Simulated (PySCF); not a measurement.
C7H11Pt, doublet, at a GFN2-xTB geometry (such geometries of metal compounds can be far from the true shape) (the multiplicity is a formal guess) (core potentials on Pt); DF-B3LYP/def2-SVP run with PySCF.

The PySCF input:
```python
from pyscf import gto, scf, dft

mol = gto.M(
    atom='''
Pt    0.20309142    0.25703148    0.01107343
C    -0.11108520   -2.05712771    0.16480174
C    -0.57653382   -1.64765407   -1.11450172
C    -1.68116944   -0.77821463   -0.92151692
C    -1.90488482   -0.65968000    0.46143828
C    -0.92700443   -1.45500662    1.13684813
H     0.64067802   -2.80839181    0.34652816
H    -0.22510024   -2.02257522   -2.06370744
H    -2.32308528   -0.39793294   -1.69981906
H    -2.73948815   -0.16097385    0.92923378
H    -0.90706551   -1.65628068    2.19660729
C     2.05219959    0.63993356    0.76777193
H     2.25671898   -0.14538813    1.50368604
H     2.17101899    1.60943902    1.25547314
H     2.80832471    0.57244803   -0.02238250
C     0.16937859    2.17911491   -0.65510413
H    -0.33491757    2.79805450    0.09733155
H    -0.44165060    2.18752404   -1.56458911
H     1.12803306    2.64742867   -0.88051374
''',
    basis='def2-svp',
    ecp={'Pt': 'def2-svp'},
    spin=1,
    verbose=4,
)

mf = dft.UKS(mol)
mf.xc = 'b3lyp'
mf = mf.density_fit(auxbasis='def2-universal-jkfit')
mf.kernel()
```

The log (banner, timings and long lists left out):

```
PySCF version 2.14.0

[INPUT] verbose = 4
[INPUT] num. atoms = 19
[INPUT] num. electrons = 71
[INPUT] charge = 0
[INPUT] spin (= nelec alpha-beta = 2S) = 1
[INPUT] symmetry False subgroup None
[INPUT] Mole.unit = angstrom
[INPUT] Symbol           X                Y                Z      unit          X                Y                Z       unit  Magmom
[INPUT]  1 Pt     0.203091420000   0.257031480000   0.011073430000 AA    0.383787162049   0.485719102592   0.020925749960 Bohr   0.0
[INPUT]  2 C     -0.111085200000  -2.057127710000   0.164801740000 AA   -0.209920604493  -3.887407975154   0.311430153452 Bohr   0.0
[INPUT]  3 C     -0.576533820000  -1.647654070000  -1.114501720000 AA   -1.089491021349  -3.113614940325  -2.106103016157 Bohr   0.0
[INPUT]  4 C     -1.681169440000  -0.778214630000  -0.921516920000 AA   -3.176949810588  -1.470612516830  -1.741414597953 Bohr   0.0
[INPUT]  5 C     -1.904884820000  -0.659680000000   0.461438280000 AA   -3.599710608641  -1.246614529853   0.871991972590 Bohr   0.0
[INPUT]  6 C     -0.927004430000  -1.455006620000   1.136848130000 AA   -1.751784488959  -2.749564021229   2.148331610924 Bohr   0.0
[INPUT]  7 H      0.640678020000  -2.808391810000   0.346528160000 AA    1.210705991829  -5.307091371372   0.654843316849 Bohr   0.0
[INPUT]  8 H     -0.225100240000  -2.022575220000  -2.063707440000 AA   -0.425377804174  -3.822113232132  -3.899841862827 Bohr   0.0
[INPUT]  9 H     -2.323085280000  -0.397932940000  -1.699819060000 AA   -4.389994943209  -0.751984272543  -3.212192484716 Bohr   0.0
[INPUT] 10 H     -2.739488150000  -0.160973850000   0.929233780000 AA   -5.176882324991  -0.304196489717   1.755997349894 Bohr   0.0
[INPUT] 11 H     -0.907065510000  -1.656280680000   2.196607290000 AA   -1.714105390939  -3.129916870608   4.150986181323 Bohr   0.0
[INPUT] 12 C      2.052199590000   0.639933560000   0.767771930000 AA    3.878095178045   1.209299166318   1.450878673829 Bohr   0.0
[INPUT] 13 H      2.256718980000  -0.145388130000   1.503686040000 AA    4.264580812308  -0.274743747463   2.841554792932 Bohr   0.0
[INPUT] 14 H      2.171018990000   1.609439020000   1.255473140000 AA    4.102631302330   3.041398961988   2.372500391348 Bohr   0.0
[INPUT] 15 H      2.808324710000   0.572448030000  -0.022382500000 AA    5.306964570749   1.081769997247  -0.042296794983 Bohr   0.0
[INPUT] 16 C      0.169378590000   2.179114910000  -0.655104130000 AA    0.320079146465   4.117930373856  -1.237967388771 Bohr   0.0
[INPUT] 17 H     -0.334917570000   2.798054500000   0.097331550000 AA   -0.632902481605   5.287556686607   0.183929972779 Bohr   0.0
[INPUT] 18 H     -0.441650600000   2.187524040000  -1.564589110000 AA   -0.834598676750   4.133821326502  -2.956644915377 Bohr   0.0
[INPUT] 19 H      1.128033060000   2.647428670000  -0.880513740000 AA    2.131673542855   5.002915120622  -1.663929817516 Bohr   0.0

nuclear repulsion = 478.923391740527
number of shells = 87
number of NR pGTOs = 302
number of NR cGTOs = 185
basis = def2-svp
ecp = {'Pt': 'def2-svp'}

******** <class 'pyscf.df.df_jk.DFUKS'> ********
method = DFUKS
initial guess = minao
damping factor = 0
level_shift factor = 0
DIIS = <class 'pyscf.scf.diis.CDIIS'>
diis_start_cycle = 1
diis_space = 8
diis_damp = 0
SCF conv_tol = 1e-09
SCF conv_tol_grad = None
SCF max_cycles = 50
direct_scf = False
number electrons alpha = 36  beta = 35
XC library pyscf.dft.libxc version 7.1.2
    S. Lehtola, C. Steigemann, M. J. T. Oliveira, and M. A. L. Marques,  SoftwareX 7, 1–5 (2018)
XC functionals = b3lyp
    P. J. Stephens, F. J. Devlin, C. F. Chabalowski, and M. J. Frisch,  J. Phys. Chem. 98, 11623 (1994)
radial grids:
    Treutler-Ahlrichs [JCP 102, 346 (1995); DOI:10.1063/1.469408] (M4) radial grids

becke partition: Becke, JCP 88, 2547 (1988); DOI:10.1063/1.454033
pruning grids: <function nwchem_prune>
grids dens level: 3
symmetrized grids: False
atomic radii adjust function: <function treutler_atomic_radii_adjust>
small_rho_cutoff = 0
Set gradient conv threshold to 3.16228e-05
tot grids = 231024
******** <class 'pyscf.df.df.DF'> ********
auxbasis = def2-universal-jkfit
init E= -381.681446409199

cycle= 1 E= -391.340962239905  delta_E= -9.66  |g|= 1.39  |ddm|= 6.91

cycle= 2 E= -370.295748843049  delta_E=   21  |g|= 4.36  |ddm|=   27
cycle= 3 E= -392.042635081568  delta_E= -21.7  |g|= 0.845  |ddm|=   27
cycle= 4 E= -392.372858495306  delta_E= -0.33  |g|= 0.51  |ddm|= 1.75
cycle= 5 E= -392.467402900828  delta_E= -0.0945  |g|= 0.276  |ddm|= 0.961
cycle= 6 E= -392.499629023466  delta_E= -0.0322  |g|= 0.067  |ddm|= 0.325
cycle= 7 E= -392.50189924544  delta_E= -0.00227  |g|= 0.0283  |ddm|= 0.12
cycle= 8 E= -392.50225719262  delta_E= -0.000358  |g|= 0.00897  |ddm|= 0.0382
cycle= 9 E= -392.502297105062  delta_E= -3.99e-05  |g|= 0.0044  |ddm|= 0.0159
cycle= 10 E= -392.502306429181  delta_E= -9.32e-06  |g|= 0.00117  |ddm|= 0.00696
cycle= 11 E= -392.502307204897  delta_E= -7.76e-07  |g|= 0.000349  |ddm|= 0.00233
cycle= 12 E= -392.50230727736  delta_E= -7.25e-08  |g|= 0.000169  |ddm|= 0.000684
cycle= 13 E= -392.502307293129  delta_E= -1.58e-08  |g|= 0.000105  |ddm|= 0.000421
cycle= 14 E= -392.502307301178  delta_E= -8.05e-09  |g|= 4.96e-05  |ddm|= 0.000241
cycle= 15 E= -392.502307303678  delta_E= -2.5e-09  |g|= 1.65e-05  |ddm|= 0.000137
cycle= 16 E= -392.502307303803  delta_E= -1.24e-10  |g|= 1.26e-05  |ddm|= 4.67e-05
Extra cycle  E= -392.502307303576  delta_E= 2.27e-10  |g|= 2.59e-05  |ddm|= 4.49e-05
converged SCF energy = -392.502307303576  <S^2> = 0.7544038  2S+1 = 2.004399
```
